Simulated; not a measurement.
Values are calculated unless marked as measured or tabulated.
Species: Fm12+. Configuration: [Hg] 5f6 6p2 (the NIST ground configuration).

Code: a radial shooting solver on a logarithmic mesh with Libxc functionals. Model: scalar-relativistic Kohn-Sham, BLYP, spin-polarised, spherical densities, finite nucleus; open shells are filled with parallel spins first (spin-orbit coupling, left out, can overturn this in heavy ions); Fermi nuclear charge, rms radius 5.89 fm (estimated from 0.836 A^(1/3) + 0.57 fm).

Energy parts (hartree):
part                       energy
total                 -34653.7484
kinetic                42350.8644
electron-nucleus      -88493.9009
Hartree                12032.8263
exchange-correlation    -543.5382

Orbitals (lengths in bohr, moments of r in powers of bohr; <r^-3> diverges for s and p1/2):
1s up: occ. 1; eigenvalue (hartree) -5247.402; <r^4> 1.239e-07
1s down: occ. 1; eigenvalue (hartree) -5247.396; <r^4> 1.239e-07
2s up: occ. 1; eigenvalue (hartree) -1020.517; <r^4> 0.00001623
2s down: occ. 1; eigenvalue (hartree) -1020.512; <r^4> 0.00001623
2p up: occ. 3; eigenvalue (hartree) -822.0017; <r^-3> 68340; <r^4> 0.00001624
2p down: occ. 3; eigenvalue (hartree) -821.9955; <r^-3> 68340; <r^4> 0.00001624
3s up: occ. 1; eigenvalue (hartree) -270.3393; <r^4> 0.0005707
3s down: occ. 1; eigenvalue (hartree) -270.2910; <r^4> 0.0005706
3p up: occ. 3; eigenvalue (hartree) -216.2640; <r^-3> 17140; <r^4> 0.0007305
3p down: occ. 3; eigenvalue (hartree) -216.2125; <r^-3> 17140; <r^4> 0.0007304
3d up: occ. 5; eigenvalue (hartree) -175.2068; <r^-3> 1750; <r^4> 0.0005716
3d down: occ. 5; eigenvalue (hartree) -175.1652; <r^-3> 1751; <r^4> 0.0005714
4s up: occ. 1; eigenvalue (hartree) -77.91387; <r^4> 0.01104
4s down: occ. 1; eigenvalue (hartree) -77.88004; <r^4> 0.01104
4p up: occ. 3; eigenvalue (hartree) -60.29658; <r^-3> 4715; <r^4> 0.01607
4p down: occ. 3; eigenvalue (hartree) -60.26717; <r^-3> 4713; <r^4> 0.01605
4d up: occ. 5; eigenvalue (hartree) -44.65495; <r^-3> 446.4; <r^4> 0.01971
4d down: occ. 5; eigenvalue (hartree) -44.62196; <r^-3> 446.3; <r^4> 0.01966
4f up: occ. 7; eigenvalue (hartree) -28.85597; <r^-3> 103.1; <r^4> 0.01990
4f down: occ. 7; eigenvalue (hartree) -28.80712; <r^-3> 103.1; <r^4> 0.01981
5s up: occ. 1; eigenvalue (hartree) -23.95678; <r^4> 0.1756
5s down: occ. 1; eigenvalue (hartree) -23.81003; <r^4> 0.1740
5p up: occ. 3; eigenvalue (hartree) -18.25232; <r^-3> 1243; <r^4> 0.2903
5p down: occ. 3; eigenvalue (hartree) -18.07356; <r^-3> 1254; <r^4> 0.2872
5d up: occ. 5; eigenvalue (hartree) -12.79520; <r^-3> 102.3; <r^4> 0.5059
5d down: occ. 5; eigenvalue (hartree) -12.59216; <r^-3> 103.4; <r^4> 0.5006
5f up: occ. 6; eigenvalue (hartree) -7.59705; <r^-3> 16.53; <r^4> 1.256
5f down: occ. 0; eigenvalue (hartree) -7.37571; <r^-3> 16.69; <r^4> 1.273
6s up: occ. 1; eigenvalue (hartree) -9.21000; <r^4> 2.587
6s down: occ. 1; eigenvalue (hartree) -8.98931; <r^4> 2.650
6p up: occ. 2; eigenvalue (hartree) -7.43904; <r^-3> 322.2; <r^4> 4.506
6p down: occ. 0; eigenvalue (hartree) -7.24578; <r^-3> 312.3; <r^4> 4.732

The highest occupied level is 6p up at -202.43 eV. The electron density at the nucleus is 1.369e+07 e/bohr^3 (large components only). Summed over all electrons, <r^2> = 24.93 bohr^2, which gives a Langevin (diamagnetic) susceptibility term of -19.7 x 10^-6 cm^3/mol.

Run time: the calculation behind this took 0.41 s on one thread (processor not recorded).
